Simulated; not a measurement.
Candidate structures and what became of them. H7Si3, drawn as [SiH2][SiH2][SiH3]. Multiplicity 2 throughout.

Start A:

```xyz
10

Si     1.6354     1.3891    -0.1626
Si    -0.2430     0.2226    -0.7103
Si    -1.0703    -1.1773     0.9303
H      2.9761     0.8492    -0.4174
H      1.7436     2.8145    -0.4768
H     -1.3656     1.0348    -1.2328
H      0.1411    -0.5787    -1.8915
H     -1.4359    -0.4694     2.1594
H     -0.1049    -2.2075     1.3202
H     -2.2763    -1.8774     0.4814
```
Charge 0, spin multiplicity 2.

Level of theory: PBE/def2-TZVP, unrestricted.

```json
[
 {"": "A", "start": "torsions set: Si1-Si2-Si3-H8 = 60 deg, H4-Si1-Si2-Si3 = 90 deg", "first stationary point": "minimum", "final structure": "same bonds", "point group; torsions Si1-Si2-Si3-H8, H4-Si1-Si2-Si3 (°)": "C1; 61, 55", "ΔE (kcal/mol)": "0.0"},
 {"": "B", "start": "torsions set: Si1-Si2-Si3-H8 = 120 deg, H4-Si1-Si2-Si3 = 180 deg", "first stationary point": "minimum", "final structure": "same bonds", "point group; torsions Si1-Si2-Si3-H8, H4-Si1-Si2-Si3 (°)": "C1; 179, 176", "ΔE (kcal/mol)": "0.0"},
 {"": "C", "start": "torsions set: Si1-Si2-Si3-H8 = 0 deg, H4-Si1-Si2-Si3 = 120 deg", "first stationary point": "minimum", "final structure": "same bonds", "point group; torsions Si1-Si2-Si3-H8, H4-Si1-Si2-Si3 (°)": "C1; -60, 177", "ΔE (kcal/mol)": "0.0"},
 {"": "D", "start": "torsions set: Si1-Si2-Si3-H8 = 60 deg, H4-Si1-Si2-Si3 = 60 deg", "first stationary point": "minimum", "final structure": "same bonds", "point group; torsions Si1-Si2-Si3-H8, H4-Si1-Si2-Si3 (°)": "C1; 61, 55", "ΔE (kcal/mol)": "0.0"},
 {"": "E", "start": "reference geometry (rough xTB geometry)", "first stationary point": "minimum", "final structure": "same bonds", "point group; torsions Si1-Si2-Si3-H8, H4-Si1-Si2-Si3 (°)": "C1; 179, 177", "ΔE (kcal/mol)": "0.0"},
 {"": "F", "start": "torsions set: Si1-Si2-Si3-H8 = 120 deg, H4-Si1-Si2-Si3 = 0 deg", "first stationary point": "minimum", "final structure": "same bonds", "point group; torsions Si1-Si2-Si3-H8, H4-Si1-Si2-Si3 (°)": "C1; -179, 55", "ΔE (kcal/mol)": "0.0"}
]
```

ΔE is the electronic energy of the final structure above the lowest one found. Bonds are judged by distance (1.2 times the sum of covalent radii, 1.32 for bridging hydrogen, 1.5 where pieces are held stiffly; atoms across a flat four-ring of two O, N, S or halogen bridges, and doubly bridged s-block atoms, are not joined). An optimiser finds the nearest stationary point, so a lower structure may exist.
